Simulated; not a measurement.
Reactions of CH$_{3}$BClN (`BN=CCl`).

Calculated with an electronic-structure code (gas phase, PBE0-D4/def2-TZVP geometries, no zero-point term in ΔE). CBS: MP2 limit from def2 TZ/QZ plus the TZ coupled-cluster correction, frozen cores. This one scheme is used for every species, atoms too. Double bonds are as drawn, so ΔE can hold a change between cis and trans. Open shells (•) are unrestricted, without spin–orbit coupling. Spin–orbit coupling would lower the free atoms: a little for B, C, Cl. Bonds to Br, Ge are less sure, by a few kJ/mol each and by 10 to 20 or more in all where they break to atoms, as the def2 sets lack core-valence functions. Scalar relativity is left out up to krypton. One conformer a species, not always the lowest. Close contacts that the SMILES don't draw, and that count in the energies: Br···B 2.32 Å in `BCBr`.

**Question.** Order these by ΔE at CCSD(T)/CBS, lowest first. (Estimate.)
A. `B/N=C\Cl` + `C[CH2][GeH3]` → `B[CH2][GeH3]` + `C/N=C/Cl`
B. `B/N=C\Cl` + `CBr` → `BCBr` + `N=CCl`
C. `B/N=C\Cl` + `CBS` → `BSBC` + `N=CCl`
D. `B/N=C\Cl` + `CBCC` → `BBCC` + `C/N=C/Cl`
E. `B/N=C\Cl` + `CC(N)O` → `BNC(C)O` + `N=CCl`
F. `B/N=C\Cl` + `CCO` → `B/N=C\OCC` + HCl
G. `B/N=C\Cl` + `C[SiH](F)P` → `BP[SiH](C)F` + `N=CCl`
H. `B/N=C\Cl` → B• + C• + Cl• + 3 H• + N•

**Answer.** E (-36.5 kJ/mol), F (-24.2 kJ/mol), C (+44.3 kJ/mol), G (+71.0 kJ/mol), B (+96.1 kJ/mol), A (+104.1 kJ/mol), D (+193.6 kJ/mol), H (+2584.6 kJ/mol).

Largest T1 diagnostic: 0.015, for `BP[SiH](C)F`.

Wall times of runs on species here (2 to 14 atoms): PBE0-D4/def2-TZVP relaxation (18 runs), 0.65 s to 2.5 min each; PBE0-D4/def2-TZVP vibrational analysis (16 runs), 1.5 s to 2.9 min each. They ran on 2 to 4 threads of various AMD EPYC, Arm Neoverse and Intel Xeon processors (where recorded). Some hosts were shared, so the times are rough. The program was a development build.
